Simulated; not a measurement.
The numbers below are computed, except where a source is named.
All-electron atom: O IV in [He] 2s2 2p1.

Level of theory: scalar-relativistic Kohn-Sham, r2SCAN, spin-unpolarised, spherical densities, finite nucleus; meta-GGA in the generalised Kohn-Sham scheme; Fermi nuclear charge, rms radius 2.6991 fm (a radial shooting solver on a logarithmic mesh with Libxc functionals).

Energy parts (hartree):
| part | energy |
|---|---|
| total | -71.18993 |
| kinetic | 71.17183 |
| electron-nucleus | -157.35217 |
| Hartree | 21.65940 |
| exchange-correlation | -6.66899 |

Orbitals (lengths in bohr, moments of r in powers of bohr; r(90%) holds 90 % of the orbital's charge):
[
 {"orbital": "1s", "occ.": "2", "eigenvalue (hartree)": "-21.77414", "<1/r>": "7.656", "r(90%)": "0.355", "<r^4>": "0.007408"},
 {"orbital": "2s", "occ.": "2", "eigenvalue (hartree)": "-2.95843", "<1/r>": "1.482", "r(90%)": "1.52", "<r^4>": "2.210"},
 {"orbital": "2p", "occ.": "1", "eigenvalue (hartree)": "-2.37103", "<1/r>": "1.392", "r(90%)": "1.51", "<r^4>": "2.206"}
]

The highest occupied level is 2p at -64.519 eV. The density falls to 0.001 e/bohr^3 at r = 2.33 bohr. For comparison, the ionisation energy in NIST's Atomic Spectra Database is 77.414 eV (measured). In exact Kohn-Sham theory the highest level is minus the ionisation energy, but local and semilocal functionals leave it too shallow, through self-interaction and a potential that decays too fast; potentials with the right tail come closer. The electron density at the nucleus is 327.9 e/bohr^3 (large components only).

Beside tabulated values, note that spin-unpolarised runs miss the spin-polarisation part of the exchange energy of open shells.

Timing: the run behind this took 0.07 s (wall time) on one thread (processor not recorded).
